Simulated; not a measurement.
The numbers below are computed, except where a source is named.
Q: These are the eigenvalues of the occupied orbitals of an atom or ion with whole-number occupations (eV). Level of theory: non-relativistic Kohn-Sham, LDA (Slater exchange, Perdew-Wang correlation), spin-unpolarised, spherical densities, point nucleus (a radial shooting solver on a logarithmic mesh with Libxc functionals).

orbital  eigenvalue
1s        -91427.94
2s        -18982.59
2p        -18495.94
3s        -7330.118
3p        -7117.182
3d        -6746.442

Which element is it, and in what charge state? The configuration may be excited.

A: Z = 86, radon, charge +62: Rn62+ in [Ar] 3d6. The list shows which subshells hold electrons but not how many an open one holds; the 1s level, -3359.9 hartree, gives Z - s = 82.0 by -(Z - s)^2/2, which with screening narrows Z to a few neighbours, and the depths of the outer levels then fix element, charge and occupations together.

Run time: the run behind this took 0.05 s of wall time on one thread (processor not recorded).
